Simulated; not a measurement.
All-electron atom: the meitnerium ion Mt4+ in [Rn] 5f14 6d5. Calculated with a radial shooting solver on a logarithmic mesh with Libxc functionals: scalar-relativistic Kohn-Sham, PBE, spin-polarised, spherical densities, point nucleus; open shells are filled with parallel spins first (spin-orbit coupling, left out, can overturn this in heavy ions).

Local quantities along the radius. ELF = 1/(1 + alpha^2) is the electron localisation function; alpha = (tau - tau_W)/tau_unif compares the Pauli kinetic energy density with that of the uniform gas (summed over spins); r v_xc is r times the local exchange-correlation potential of spin up (hartree bohr); 4 pi r^2 rho is in e/bohr. tau is taken from the large components.

r (bohr)    ELF    alpha   r v_xc  4 pi r^2 rho
0.001301  1.000  0.02221  -0.2381         76.86
0.001763  0.999  0.03050  -0.2749         99.79
0.002371  0.998  0.04414  -0.3166         124.1
0.003187  0.995  0.06899  -0.3620         147.3
0.004319  0.986   0.1206  -0.4088         164.7
0.005807  0.949   0.2320  -0.4496         170.0
0.007808  0.807   0.4891  -0.4809         161.8
0.0105    0.502   0.9966  -0.5026         147.2
0.01423   0.332    1.418  -0.5295         144.1
0.01913   0.466    1.070  -0.6283         169.3
0.02572   0.704   0.6487  -0.7743         211.0
0.03457   0.738   0.5962  -0.8715         225.3
0.04686   0.484    1.032  -0.8863         193.6
0.063     0.366    1.316  -0.9322         182.0
0.0847    0.638   0.7535   -1.162         219.1
0.1139    0.634   0.7606   -1.245         204.7
0.1543    0.334    1.411   -1.177         151.8
0.2075    0.613   0.7950   -1.447         170.9
0.279     0.654   0.7279   -1.498         140.7
0.3781    0.291    1.561   -1.243         73.17
0.5083    0.598   0.8192   -1.475         70.04
0.6834    0.580   0.8509   -1.487         54.38
0.9189    0.452    1.102   -1.347         30.45
1.245     0.560   0.8858   -1.330         16.69
1.674     0.547   0.9105   -1.214         7.362
2.251     0.325    1.440  -0.8954         2.159
3.026     0.072    3.584  -0.5911        0.3541
4.102     0.003    18.00  -0.3948       0.02179
5.514     0.000    224.6  -0.1208     0.0003623

On this mesh the ELF has minima near r = 0.014, 0.054, 0.15, 0.38, 0.92 bohr, which separate the shells, and maxima near 0.030 (0.75), 0.099 (0.70), 0.24 (0.70), 0.59 (0.65), 1.4 (0.58).

Timing: the calculation behind this took 0.39 s of wall time on one thread (processor not recorded).
